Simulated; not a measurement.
Species: No2.7+. Configuration: [Xe] 4f14 5d10 5f14 6s1.3 6p6 (fractional occupations, a model configuration). All-electron calculation, Dirac Kohn-Sham, PBE, spin-unpolarised, spherical densities, point nucleus. Program: a radial shooting solver on a logarithmic mesh with Libxc functionals.

X-ray form factor f0, the Fourier transform of the density (f0(0) = 99.3):

sin(theta)/lambda (1/angstrom),f0 (electrons)
0.05,98.421
0.1,95.926
0.15,92.184
0.2,87.669
0.25,82.832
0.3,78.017
0.4,69.217
0.5,61.890
0.6,55.888
0.8,46.740
1,40.110
1.25,33.885
1.5,28.888
2,21.155

Time and hardware: the calculation behind this took 0.24 s on one thread (processor not recorded).
